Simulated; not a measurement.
All-electron atom: Bh2+ in [Rn] 5f14 6d4 7p1 (not the ground configuration).

Method: Dirac Kohn-Sham, BLYP, spin-unpolarised, spherical densities, point nucleus; open shells fill j = l - 1/2 first; computed with a radial shooting solver on a logarithmic mesh with Libxc functionals.

Energy parts (eV):
part                       energy
total                 -1139774.44
kinetic                1575287.39
electron-nucleus      -3107833.79
Hartree                 410284.14
exchange-correlation    -17512.18

Orbitals (lengths in bohr, moments of r in powers of bohr):
orbital  occ.  eigenvalue (eV)   <1/r>
1s1/2       2        -170197.6   169.8
2s1/2       2        -33840.20   44.62
2p1/2       2        -32740.16   44.30
2p3/2       4        -24317.82   27.22
3s1/2       2        -8950.950   15.74
3p1/2       2        -8460.703   15.57
3p3/2       4        -6444.678   11.02
3d3/2       4        -5735.795   10.92
3d5/2       6        -5373.575   10.19
4s1/2       2        -2496.012   6.704
4p1/2       2        -2267.822   6.565
4p3/2       4        -1704.219   5.013
4d3/2       4        -1364.460   4.845
4d5/2       6        -1269.632   4.584
4f5/2       6        -822.4491   4.362
4f7/2       8        -795.1154   4.264
5s1/2       2        -625.9045   3.071
5p1/2       2        -528.4934   2.948
5p3/2       4        -373.4073   2.346
5d3/2       4        -235.9951   2.134
5d5/2       6        -213.6479   2.026
6s1/2       2        -116.0824   1.314
6p1/2       2         -84.2584   1.189
6p3/2       4         -56.3663  0.9320
5f5/2       6         -56.3208   1.595
5f7/2       8         -52.2373   1.551
6d3/2       4         -22.9462  0.6680
6d5/2       0         -20.9767  0.6246
7p1/2       1         -16.5764  0.4142
7p3/2       0         -13.2609  0.3421

The highest occupied level is 7p1/2 at -16.576 eV. The configuration is held as typed, so some empty levels lie below it. Summed over all electrons, <r^2> = 63.50 bohr^2, which gives a Langevin (diamagnetic) susceptibility term of -50.3 x 10^-6 cm^3/mol. The density falls to 0.001 e/bohr^3 at r = 4.23 bohr.

The calculation behind this took 0.32 s on one thread (processor not recorded).
